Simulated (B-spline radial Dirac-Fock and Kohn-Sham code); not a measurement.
Photoelectron lines of Ac⁺ at 324 eV

System: the Ac⁺ ion, [Rn] 7s2.

These are calculated numbers from a radial B-spline solver; the model is independent-particle photoionisation in a Dirac-Hartree-Slater potential with a Latter tail, all multipoles, thresholds from Dirac-Fock ΔSCF. The asymmetry parameter β is from the dipole term alone. Kinetic energies are from the vacuum level.

The last column is dσ/dΩ = σ/(4π) · [1 + β P₂(cos θ)] at θ = 90° from the polarisation vector of linearly polarised light.

```csv
subshell,electrons,binding (eV),kinetic (eV),σ (kb),β,dσ/dΩ (kb/sr)
5s,2,294.0,30.00,53.4,0.72,2.72
5p1/2,2,233.5,90.51,60.5,0.36,3.95
5p3/2,4,191.0,133.0,190,-0.26,17.1
5d3/2,4,99.57,224.4,76.8,-0.78,8.50
5d5/2,6,93.36,230.6,134,-0.52,13.4
6s,2,55.86,268.1,17.8,1.34,0.468
6p1/2,2,36.69,287.3,11.2,0.02,0.886
6p3/2,4,29.48,294.5,38.9,0.28,2.66
7s,2,10.54,313.5,2.91,1.38,0.0719
```

Branching ratios of the spin-orbit partners (statistical value in brackets): 5p 3.15 (2.00), 5d 1.75 (1.50), 6p 3.46 (2.00).
